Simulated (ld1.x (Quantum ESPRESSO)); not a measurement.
PBE ultrasoft dataset for vanadium (V), scalar-relativistic all-electron reference.

vanadium, ultrasoft, made with ld1.x (Quantum ESPRESSO) 7.5 (PBE, scalar-relativistic). Core [Ne], reference 3s2 3p6 3d4 4s1 4p0. Waves: 3s (bound): rcut 1.30, rcutus 1.45 bohr; 4s (bound): rcut 1.30, rcutus 1.45 bohr; 3p (bound): rcut 1.65, rcutus 2.20 bohr; 4p (bound, empty): rcut 1.65, rcutus 2.20 bohr; 3d (bound): rcut 1.00, rcutus 1.25 bohr; 3d channel at 0.65 Ry: rcut 1.00, rcutus 1.25 bohr. Local part: all-electron potential smoothed inside 1.00 bohr (lloc = -1). Core correction: none. Augmentation charge: PSQ, radius 0.75 bohr.

All-electron outer shells of the reference configuration (PBE, scalar-relativistic, ld1.x):

```
shell  level (eV)  outermost node (bohr)  outermost maximum (bohr)
   2s     -598.50                   0.09                      0.26
   2p     -499.08                      –                      0.21
   3s      -66.58                   0.38                      0.82
   3p      -40.53                   0.35                      0.85
   4s       -3.87                   1.18                      2.90
   3d       -2.43                      –                      0.92
   4p       -1.05                   1.32                      4.06
```

Calculated quality:

* Largest excitation error: -903 meV (all-electron minus pseudo) for 3s1 3p6 3d3 4s2 4p0, out of 7 test configurations
* Lowest eigenvalue of the overlap operator: -2.35 (p channel); it is negative, so in a basis up to 400 Ry S is not positive definite and the file is unfit for use
* Density cutoff estimated by the generator: 677 Ry

The ghost test of this file was not conclusive. Its overlap operator is not positive definite in a basis up to 400 Ry (lowest eigenvalue p -2.35), so the file is unfit for use: the generalised eigenproblem breaks down once the basis is large enough, and its test numbers describe a broken file.

Generation and tests took about 2.8 s on one core of a shared server CPU.
